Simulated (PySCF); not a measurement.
A series of related molecules.

All values: PBE0/pcSseg-1 (PySCF) at GFN2-xTB geometries, gas phase, one conformer each.

(1) Rank by HOMO–LUMO gap, highest first.
A. `Fc1cccc(O[SiH3])c1`
B. `CC(=O)c1cccc(O[SiH3])c1`
C. `NCc1cccc(O[SiH3])c1`
D. `N#Cc1cccc(O[SiH3])c1`

(2) Rank by HOMO energy, lowest first.
A. `CC(=O)C1=CC=CC(O[SiH3])=C1`
B. `FCc1cccc(O[SiH3])c1`
C. `c1(cc(O[SiH3])ccc1)C#N`
D. `c1cc(CN)cc(c1)O[SiH3]`
E. `Fc1cccc(O[SiH3])c1`

Answers

(1) A (6.50 eV), C (6.28 eV), D (5.73 eV), B (5.35 eV).

(2) C (-7.34 eV), A (-7.01 eV), E (-6.88 eV), B (-6.73 eV), D (-6.60 eV).

All values together:

```csv
SMILES,formula,μ (D),HOMO (eV),LUMO (eV),lowest IAO charge (e),highest IAO charge (e),lowest Hirshfeld charge (e),highest Hirshfeld charge (e)
FCc1cccc(O[SiH3])c1,C7H9FOSi,0.95,-6.73,-0.30,-0.584 (O),+0.867 (Si),-0.192 (O),+0.393 (Si)
NCc1cccc(O[SiH3])c1,C7H11NOSi,1.90,-6.60,-0.31,-0.587 (O),+0.868 (Si),-0.243 (N),+0.391 (Si)
N#Cc1cccc(O[SiH3])c1,C7H7NOSi,4.12,-7.34,-1.60,-0.580 (O),+0.865 (Si),-0.220 (N),+0.399 (Si)
Fc1cccc(O[SiH3])c1,C6H7FOSi,1.20,-6.88,-0.38,-0.580 (O),+0.867 (Si),-0.189 (O),+0.396 (Si)
[SiH3]Cc1cccc(O[SiH3])c1,C7H12OSi2,0.62,-6.61,-0.24,-0.588 (O),+0.869 (Si),-0.193 (O),+0.390 (Si)
CC(=O)c1cccc(O[SiH3])c1,C8H10O2Si,2.24,-7.01,-1.67,-0.584 (O),+0.867 (Si),-0.231 (O),+0.396 (Si)
```

Conformers: `[F:1][CH2:2][c:3]1[cH:4][cH:5][cH:6][c:7]([O:8][SiH3:9])[cH:10]1` with F1–C2–C3–C4 -177°, C6–C7–O8–Si9 180°; `[NH2:1][CH2:2][c:3]1[cH:4][cH:5][cH:6][c:7]([O:8][SiH3:9])[cH:10]1` with H–N1–C2–C3 59° and -59°, N1–C2–C3–C4 -88°, C6–C7–O8–Si9 -1°; `[N:1]#[C:2][c:3]1[cH:4][cH:5][cH:6][c:7]([O:8][SiH3:9])[cH:10]1` with C6–C7–O8–Si9 178°; `[F:1][c:2]1[cH:3][cH:4][cH:5][c:6]([O:7][SiH3:8])[cH:9]1` with C5–C6–O7–Si8 180°; `[SiH3:1][CH2:2][c:3]1[cH:4][cH:5][cH:6][c:7]([O:8][SiH3:9])[cH:10]1` with Si1–C2–C3–C4 -88°, C6–C7–O8–Si9 -4°; `[CH3:1][C:2](=[O:3])[c:4]1[cH:5][cH:6][cH:7][c:8]([O:9][SiH3:10])[cH:11]1` with C1–C2–C4–C5 -11°, C7–C8–O9–Si10 -179°.

Timing: 6 timed runs behind this (PBE0/pcSseg-1 NMR shielding; inputs of 16 to 22 atoms) needed 32 to 58 s of wall time each (median 48 s), on one thread of Arm Neoverse V1. The hosts were shared with other jobs, which can slow a run.
